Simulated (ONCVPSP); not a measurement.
## Transferability test, ONCV potential for protactinium

Pa, optimised norm-conserving Vanderbilt (ONCV), made with ONCVPSP 4.0.1 (PBE, scalar-relativistic). Core [Xe] 4f14 5d10, reference 5f2 6s2 6p6 6d1 7s1 7p1. Waves: 6s+7s: rc 2.15 bohr, ncon 4, nbas 8, qcut 5.1 1/bohr, 2 projectors; 6p+7p: rc 3.25 bohr, ncon 4, nbas 8, qcut 4 1/bohr, 2 projectors; 6d: rc 4.00 bohr, ncon 4, nbas 9, qcut 4 1/bohr, 1 projector; 5f: rc 1.50 bohr, ncon 5, nbas 10, qcut 13.7 1/bohr, 1 projector. Local part: polynomial inside 1.10 bohr (lpopt 2, dvloc0 6 Ha). Core correction: Teter function fitted to the true core (icmod 2), fcfact 0.65.

Energies are relative to the spin-unpolarised reference configuration 5f2 6s2 6p6 6d1 7s1 7p1; without spin polarisation the order of configurations can differ from experiment.

```csv
valence configuration,charge,ΔE all-electron (eV),error AE − PS (meV)
5f2 6s2 6p6 6d1 7s2 7p0,0,-3.091,+1.5
5f2 6s2 6p6 6d1 7s1 7p0,+1,3.498,-2.3
5f2 6s2 6p6 6d1 7s0 7p0,+2,15.323,-6.3
5f2 6s2 6p6 6d2 7s1 7p0,0,-1.231,-4.6
```

Note: no bound ghost flagged; GHOST(+) flagged for s at 64.0 eV.

The ONCVPSP run behind this took 6.4 s (wall time) on one thread (processor not recorded).
